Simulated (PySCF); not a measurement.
Method: PySCF with B3LYP-D3(BJ)/def2-TZVP. Gas-phase values, no solvent. One relaxed conformer stands for a flexible species; it need not be the lowest. B3LYP has the VWN-RPA correlation part, as in Gaussian. Delta-SCF ions had no search for a lower state. Excitations are Tamm–Dancoff values on a coarser integration grid. The basis has no diffuse functions, so Rydberg states are missing or too high.

Reference species (SMILES): `C#CCN` (neutral, multiplicity 1).

T1 excitation (TDA): 5.36 eV
vertical ionisation energy (Delta-SCF): 9.55 eV

Changed species: `C1C(C1)=N`.

**Question.** Predict the effect on the T1 excitation (TDA) and vertical ionisation energy (Delta-SCF).

**Answer.** the T1 excitation (TDA) falls by 1.24 eV, to 4.12 eV; the vertical ionisation energy (Delta-SCF) decreases by 0.09 eV, to 9.46 eV.
